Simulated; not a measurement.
Gas-phase electronic energies from the program, PBE0-D4/def2-TZVP geometries. CCSD(T)/CBS adds triple-zeta CCSD(T) − MP2 to the extrapolated MP2 energy (def2 sets, frozen cores). This one scheme is used for every species. DFT in def2-TZVPP. B3LYP here is the variant with VWN-RPA as its local correlation; programs differ in this. Each species was taken in one conformer, which may not be the lowest.

Consider the hydrogenolysis of a B–C bond: `CB(C)C=S` + H₂ → `CBC` + `C=S`.

```tsv
level	ΔE (kcal/mol)
r2SCAN-D4	3.9
B3LYP-D4	2.2
ωB97X-V	0.7
PBE	2.2
HF/def2-TZVPP	-5.7
CCSD(T)/def2-TZVPP	1.0
MP2/def2-QZVPP	3.1
HF/CBS(def2)	-5.7
```

(1) What does CCSD(T)/CBS give? (An estimate is asked.)

Largest T1 diagnostic among the species: 0.016.

## Answers

(1) Computed: +1.5 kcal/mol. The listed levels differ from it by 2.4, 0.7, -0.8, 0.7, -7.2, -0.5, 1.6, -7.2 kcal/mol.

In def2-TZVPP, CCSD(T) changes the Hartree–Fock value by +6.6 kcal/mol (the triples alone add +1.6 kcal/mol) and MP2 changes it by +8.5 kcal/mol. From PBE to PBE0 (25 % exact exchange), in def2-TZVPP and without D4, ΔE moves by −1.6 kcal/mol. The D4 term adds +3.3 kcal/mol with B3LYP and +1.8 kcal/mol with PBE0; it sums over pairs of atoms, weighted by their polarisabilities, and B3LYP, whose exchange is more repulsive, gets the larger term.

CCSD(T)/CBS has its own doubt, a few kJ/mol and more with outer-core shells, so smaller differences from it don't rank the levels.

Wall times of runs on species here (2 to 12 atoms): PBE0-D4/def2-TZVPP single point (4 runs), 0.05 to 3.1 s each on 2 to 4 threads; wB97X-V/def2-TZVPP single point (4 runs), 0.15 to 8.5 s each on 2 to 4 threads; PBE0-D4/def2-TZVP vibrational analysis (3 runs), 0.15 to 88 s each on 2 threads; MP2/def2-QZVPP single point (2 runs), 23 to 29 s each on 2 to 4 threads. The processor was Arm Neoverse V1 (where recorded). Some hosts were shared, and the program was a development build.
